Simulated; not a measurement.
Reactions of CH9AlOSi2 (`[AlH2][O]C[SiH2][SiH3]`).

Gas-phase electronic energies from the program, PBE0-D4/def2-TZVP geometries. CBS: MP2 limit from def2 TZ/QZ plus the TZ coupled-cluster correction, frozen cores. This one scheme is used for every species. DFT in def2-TZVPP. Elements past krypton have def2 core potentials. For Sn outer-core shells are correlated without core-valence functions, which leaves a few kJ/mol of doubt a bond. Each species was taken in one conformer, which may not be the lowest. Close contacts that the SMILES don't draw, and that count in the energies: S···Al 2.50 Å in `[AlH2][O]CS[SiH3]`.

| reaction | CCSD(T)/CBS(def2) (kJ/mol) |
| --- | --- |
| `[AlH2][O]C[SiH2][SiH3]` + H₂ → `[AlH2][O]C[SiH3]` + SiH₄ | ? |
| `[AlH2][O]C[SiH2][SiH3]` + CH₃SH → `[SiH3][SiH2]CS` + `C[O][AlH2]` | -12 |
| `[AlH2][O]C[SiH2][SiH3]` → `C[SiH2][AlH][O][SiH3]` | -227 |
| `[AlH2][O]C[SiH2][SiH3]` + `CB[SiH2]Cl` → `CB[SiH]([SiH3])Cl` + `[AlH2][O]C[SiH3]` | ? |
| `[AlH2][O]C[SiH2][SiH3]` + `[OH][SnH3]` → `[SiH3][SiH2][O][SnH3]` + `C[O][AlH2]` | ? |
| `[AlH2][O]C[SiH2][SiH3]` → `[CH3][AlH][O][SiH2][SiH3]` | -227 |
| `[AlH2][O]C[SiH2][SiH3]` + H₂S → `[SiH3][SiH2]CS` + `[OH][AlH2]` | -60 |
| `[AlH2][O]C[SiH2][SiH3]` + `[SiH3]S` → `[AlH2][O]CS[SiH3]` + `[SiH3][SiH3]` | -1 |
| `[AlH2][O]C[SiH2][SiH3]` + `C=C=N` → `C=C=[N][AlH2]` + `OC[SiH2][SiH3]` | 20 |
| `[AlH2][O]C[SiH2][SiH3]` + H₂ → `C[O][AlH2]` + `[SiH3][SiH3]` | -37 |

Fill in the missing values. (An estimate is asked.)

The program gave: `[AlH2][O]C[SiH2][SiH3]` + H₂ → `[AlH2][O]C[SiH3]` + SiH₄: -18.6 kJ/mol; `[AlH2][O]C[SiH2][SiH3]` + `CB[SiH2]Cl` → `CB[SiH]([SiH3])Cl` + `[AlH2][O]C[SiH3]`: -9.2 kJ/mol; `[AlH2][O]C[SiH2][SiH3]` + `[OH][SnH3]` → `[SiH3][SiH2][O][SnH3]` + `C[O][AlH2]`: -118.8 kJ/mol.

Largest T1 diagnostic: 0.015, for `C=C=[N][AlH2]`.

Wall-clock times of runs on species here (2 to 14 atoms): PBE0-D4/def2-TZVPP single point (21 runs), 0.05 to 6 s each; PBE0-D4/def2-TZVP relaxation (21 runs), 0.15 s to 2.2 min each; PBE0-D4/def2-TZVP vibrational analysis (13 runs), 0.15 s to 3.6 min each; CCSD(T)/def2-TZVPP single point (21 runs), 0.1 s to 18 min each. They ran on 2 to 4 threads of various Arm Neoverse and Intel Xeon processors (where recorded). Some hosts were shared, so the times are rough. The program was a development build.
